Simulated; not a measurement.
A structure drawn as `C=C1[NH][AlH][CH2]O1`, with this starting geometry:

Cartesian coordinates in Å:
```
C -0.686 -1.348 -1.592
C -0.315 -0.562 -0.552
N 0.923 -0.756 0.093
Al 1.174 0.577 1.396
C -0.632 1.374 0.923
O -1.108 0.500 -0.095
H -0.078 -2.174 -1.884
H -1.642 -1.176 -1.997
H 1.710 -1.463 -0.249
H 2.469 1.340 1.625
H -0.510 2.367 0.543
H -1.305 1.320 1.788
```

Charge 0, multiplicity 1.

Q: Relax it with the program at PBE-D4/def2-SVP and then PBE0-D4/def2-TZVP. Is the drawn bonding still there?

A: Yes, every drawn bond is still there and no new one forms.

Q: Give the relaxed structure. (Best estimate.)

A: the program gave:
Z-matrix (Å, degrees):
```
C
Al 1 1.961
O 1 1.435 2 103.0
H 1 1.096 2 115.6 3 -117.4
H 1 1.096 2 115.6 3 117.3
N 2 1.776 1 90.0 3 0.0
H 2 1.575 1 141.2 3 -180.0
C 3 1.361 1 119.3 2 -0.0
H 6 1.006 2 134.2 1 180.0
C 8 1.338 3 119.2 1 -180.0
H 10 1.079 8 120.1 3 -0.0
H 10 1.080 8 120.5 3 180.0
```
All modes are real.

Atoms count as bonded under 1.1 times the sum of their covalent radii (H–H under 0.85 Å, pairs among N, O and F under 1.55 Å), and a drawn bond as lost past 1.3 times.

Wall times of runs on this molecule (12 atoms): PBE0-D4/def2-SVP single point, 1.5 s; PBE0-D4/def2-TZVP relaxation, 51 s; PBE0-D4/def2-TZVP vibrational analysis, 4 min. They ran on 4 threads of Arm Neoverse V2. The hosts were shared, and the program was a development build.
